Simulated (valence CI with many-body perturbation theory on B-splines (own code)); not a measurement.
**Valence orbitals of No⁸⁸⁺**

Calculated by relativistic CI+MBPT: four valence electrons over a frozen Dirac-Fock core [Ne], a basis of 11 s, 11 p, 9 d, 7 f, 5 g, 2 h, 1 i functions for each j, with the one-electron correlation potential Σ1 (screened to all orders), the two-electron term Σ2, the three-electron term Σ3, Breit, model QED; selected single and double excitations, second order for the rest (own B-spline code, finite nucleus).

The last digits are not significant, and no measured levels were compared; by estimate large intervals hold to a few tenths of a per cent, small ones and those within an open d or f shell to about a per cent.

These are the spectroscopic orbitals of the CI (the correlating ones are not listed), shaped by the core and the other valence electrons. h is the expectation value of the core's Dirac-Fock operator, without the valence repulsion; Σ1 is computed up to l = 3 at one energy for each symmetry, that of its lowest orbital but kept below the first core excitation, so for empty shells it is not the orbital's own correlation shift; Breit and QED include the response of the core.

| Orbital | h (hartree) | Σ1 (cm⁻¹) | Breit (cm⁻¹) | QED (cm⁻¹) | ⟨r⟩ (bohr) |
| --- | --- | --- | --- | --- | --- |
| 3s1/2 | -583.45 | -9271 | 166065 | 147088 | 0.1179 |
| 4s1/2 | -312.81 | -3103 | 62660 | 58165 | 0.2222 |
| 5s1/2 | -194.09 | -1421 | 29366 | 28253 | 0.3607 |
| 6s1/2 | -131.92 | -773 | 16268 | 15801 | 0.5327 |
| 3p1/2 | -573.41 | -12667 | 280247 | 30777 | 0.1092 |
| 4p1/2 | -308.71 | -4223 | 106050 | 12032 | 0.2147 |
| 5p1/2 | -192.06 | -1949 | 49338 | 5876 | 0.3542 |
| 6p1/2 | -130.78 | -1065 | 27401 | 3296 | 0.5272 |
| 3p3/2 | -505.21 | -8382 | 117276 | 32085 | 0.1262 |
| 4p3/2 | -280.88 | -3067 | 46709 | 13141 | 0.2377 |
| 5p3/2 | -178.15 | -1474 | 27496 | 6597 | 0.3831 |
| 6p3/2 | -122.87 | -825 | 15614 | 3769 | 0.5620 |
| 3d3/2 | -494.72 | -11398 | 110595 | -1186 | 0.1066 |
| 4d3/2 | -276.88 | -3370 | 41656 | 78.3 | 0.2195 |
| 5d3/2 | -176.19 | -1526 | 20092 | 152 | 0.3661 |
| 3d5/2 | -480.98 | -8501 | 52015 | 5091 | 0.1114 |
| 4d5/2 | -270.96 | -2479 | 18874 | 2584 | 0.2255 |
| 5d5/2 | -173.15 | -1126 | 9503 | 1407 | 0.3735 |
| 4f5/2 | -269 | -2562 | 4107 | -806 | 0.1948 |
| 5f5/2 | -172.17 | -1261 | 2840 | -404 | 0.3435 |
| 4f7/2 | -266.42 | -2265 | 1484 | 572 | 0.1979 |
| 5f7/2 | -170.83 | -1102 | 1009 | 302 | 0.3470 |
| 5g7/2 | -170.67 |  | 95.5 | -228 | 0.3039 |
| 5g9/2 | -169.89 |  | 27.7 | 177 | 0.3061 |

Among the shells of the start configuration 3s2 3p2, Σ1 is largest in size for 3p1/2, where it is 0.010 % of h.

Lowest root of each symmetry, sizes in configuration state functions:

```
J  Parity  Roots  Reference  Variational  Second order  Change by selected CI (cm⁻¹)  Change by second order (cm⁻¹)
0    even      8         34        15741         22197                        -22695                              0
1    even     11         65        39707         39235                        -18755                             -4
2    even     16         89        39990         89519                        -19568                            -35
3    even     10         64        39997         85509                        -24435                            -34
4    even      6         44        39998        145098                        -20842                            -38
5    even      2         17        22904         75464                        -19155                            -14
0     odd      5         30        13965         14561                        -16802                             -2
1     odd     10         79        38374         59544                        -21844                             -2
2     odd     11         96        40000         73116                        -18769                            -18
3     odd      7         83        39997        104053                        -23315                            -26
4     odd      2         54        33559         85669                        -17760                             -9
5     odd      1         26        19622         78883                        -25379                            -18
```

The run behind this took 3.2 min (wall time) on one thread of Intel Xeon Platinum 8488C (Sapphire Rapids). The host was shared with other jobs.
